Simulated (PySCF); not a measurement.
These 2 structures share the formula C5H7N3. The calculation used PBE0-D3(BJ)/def2-SVP geometry optimisation, gas phase (PySCF). Energies are electronic, without zero-point or thermal terms, for one conformer each. No frequencies were run at this level. Point groups hold within 0.08 Å.

Problem. Rank from lowest to highest electronic energy at this level (kcal/mol).
A. `[CH2:1]=[CH:2][c:3]1[cH:4][n:5][n:6][n:7]1[CH3:8]` with C1–C2–C3–C4 1°
B. `[cH:1]1[n:2][nH:3][n:4][c:5]1[CH:6]1[CH2:7][CH2:8]1` with N4–C5–C6–C7 -41°

Solution. B (0.0), A (5.1).

As drawn, the lower has a three-membered ring and an N–H bond, which the higher lacks; the higher has a C=C bond outside aromatic rings, which the lower lacks.

```json
{"SMILES": "c1n[nH]nc1C1CC1", "E (Eh)": "-358.28434", "E rel (kcal/mol)": "0.0", "dipole (D)": "0.51", "point group": "near Cs", "A, B, C (MHz)": "6261, 1434, 1284"}
{"SMILES": "C=Cc1cnnn1C", "E (Eh)": "-358.27615", "E rel (kcal/mol)": "5.1", "dipole (D)": "4.64", "point group": "Cs", "A, B, C (MHz)": "3607, 1927, 1266"}
```

Problem. How do the relative energies change in single points at PBE0/pcSseg-1 (no added dispersion term) on the same geometries?

Solution. 
```json
{"SMILES": "c1n[nH]nc1C1CC1", "PBE0-D3(BJ)/def2-SVP (kcal/mol)": "0.0", "PBE0/pcSseg-1 (kcal/mol)": "0.0", "shift": "0.0"}
{"SMILES": "C=Cc1cnnn1C", "PBE0-D3(BJ)/def2-SVP (kcal/mol)": "5.1", "PBE0/pcSseg-1 (kcal/mol)": "3.1", "shift": "-2.0"}
```

Each column counts from its own lowest isomer. The order is unchanged; the largest shift is 2.0 kcal/mol.

Wall-clock times with 15 atoms in the input: PBE0/pcSseg-1 NMR shielding (2 runs), 17 to 21 s each; PBE0-D3(BJ)/def2-SVP geometry optimisation (2 runs), 54 to 60 s each. They ran on one thread of Arm Neoverse V2. This isn't a like-for-like benchmark. The hosts were shared with other jobs, which can slow a run.
